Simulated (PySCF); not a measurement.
A series of related molecules.

All values: PBE0/def2-SVPD (PySCF) at GFN2-xTB geometries, gas phase, one conformer each. Core orbitals are frozen in the response; Δα² is half the sum of the squared differences of the principal polarisabilities.

**Question.** Rank by polarisability anisotropy Δα, lowest first.
A. `[PH2:1][Si:2]([PH2:3])([Cl:4])[CH2:5][CH2:6][Cl:7]` with H–P1–Si2–P3 -46° and -138°, P1–Si2–P3–H 165° and 72°, P1–Si2–C5–C6 -87°, Si2–C5–C6–Cl7 56°
B. `[CH2:1]=[CH:2][CH2:3][Si:4]([PH2:5])([PH2:6])[Cl:7]` with C1–C2–C3–Si4 -94°, C2–C3–Si4–P5 171°, C3–Si4–P5–H -68° and 25°, C3–Si4–P6–H -92° and 175°
C. `[PH2:1][Si:2]([PH2:3])([Cl:4])[CH2:5][CH:6]([Cl:7])[Cl:8]` with H–P1–Si2–P3 44° and 136°, P1–Si2–P3–H -165° and -72°, P1–Si2–C5–C6 71°, Si2–C5–C6–Cl7 -57°
D. `[PH2:1][Si:2]([PH2:3])([Cl:4])[CH2:5][Cl:6]` with H–P1–Si2–P3 -39° and 54°, P1–Si2–P3–H -71° and -164°, P1–Si2–C5–Cl6 -65°
E. `[CH:1]#[C:2][CH2:3][Si:4]([PH2:5])([PH2:6])[Cl:7]` with C2–C3–Si4–P5 -160°, C3–Si4–P5–H -176° and 91°, C3–Si4–P6–H 39° and -53°

**Answer.** A (1.64 Å³), D (2.59 Å³), C (5.14 Å³), B (5.62 Å³), E (6.10 Å³).

All values together:

| SMILES | formula | μ (D) | HOMO (eV) | LUMO (eV) | α (Å³) | Δα (Å³) | electrons | α per electron (Å³) |
| --- | --- | --- | --- | --- | --- | --- | --- | --- |
| C#CC[Si](P)(P)Cl | C3H7ClP2Si | 1.67 | -7.52 | -0.41 | 18.97 | 6.10 | 86 | 0.221 |
| C=CC[Si](P)(P)Cl | C3H9ClP2Si | 1.40 | -7.14 | -0.40 | 19.49 | 5.62 | 88 | 0.221 |
| CCC[Si](P)(P)Cl | C3H11ClP2Si | 1.75 | -7.09 | -0.47 | 19.46 | 2.61 | 90 | 0.216 |
| P[Si](P)(Cl)CC(Cl)Cl | C2H7Cl3P2Si | 2.00 | -7.52 | -0.72 | 21.79 | 5.14 | 114 | 0.191 |
| P[Si](P)(Cl)CCl | CH6Cl2P2Si | 0.83 | -7.53 | -0.58 | 17.85 | 2.59 | 90 | 0.198 |
| P[Si](P)(Cl)CCCl | C2H8Cl2P2Si | 2.79 | -7.45 | -0.37 | 19.32 | 1.64 | 98 | 0.197 |

Conformers: `[CH:1]#[C:2][CH2:3][Si:4]([PH2:5])([PH2:6])[Cl:7]` with C2–C3–Si4–P5 -160°, C3–Si4–P5–H -176° and 91°, C3–Si4–P6–H 39° and -53°; `[CH2:1]=[CH:2][CH2:3][Si:4]([PH2:5])([PH2:6])[Cl:7]` with C1–C2–C3–Si4 -94°, C2–C3–Si4–P5 171°, C3–Si4–P5–H -68° and 25°, C3–Si4–P6–H -92° and 175°; `[CH3:1][CH2:2][CH2:3][Si:4]([PH2:5])([PH2:6])[Cl:7]` with C1–C2–C3–Si4 -67°, C2–C3–Si4–P5 -47°, C3–Si4–P5–H 94° and -173°, C3–Si4–P6–H -111° and 156°; `[PH2:1][Si:2]([PH2:3])([Cl:4])[CH2:5][CH:6]([Cl:7])[Cl:8]` with H–P1–Si2–P3 44° and 136°, P1–Si2–P3–H -165° and -72°, P1–Si2–C5–C6 71°, Si2–C5–C6–Cl7 -57°; `[PH2:1][Si:2]([PH2:3])([Cl:4])[CH2:5][Cl:6]` with H–P1–Si2–P3 -39° and 54°, P1–Si2–P3–H -71° and -164°, P1–Si2–C5–Cl6 -65°; `[PH2:1][Si:2]([PH2:3])([Cl:4])[CH2:5][CH2:6][Cl:7]` with H–P1–Si2–P3 -46° and -138°, P1–Si2–P3–H 165° and 72°, P1–Si2–C5–C6 -87°, Si2–C5–C6–Cl7 56°.

**Question.** How closely does the mean polarisability follow the number of electrons in this set?

**Answer.** The correlation coefficient is 0.83; α per electron runs from 0.191 to 0.221 Å³.

Run times: 6 timed runs behind this (TDDFT PBE0/def2-SVPD; inputs of 12 to 18 atoms) needed 27 s to 1.8 min of wall time each (median 53 s), on one thread of AMD EPYC 7R43 or Arm Neoverse V1. The hosts were shared with other jobs.
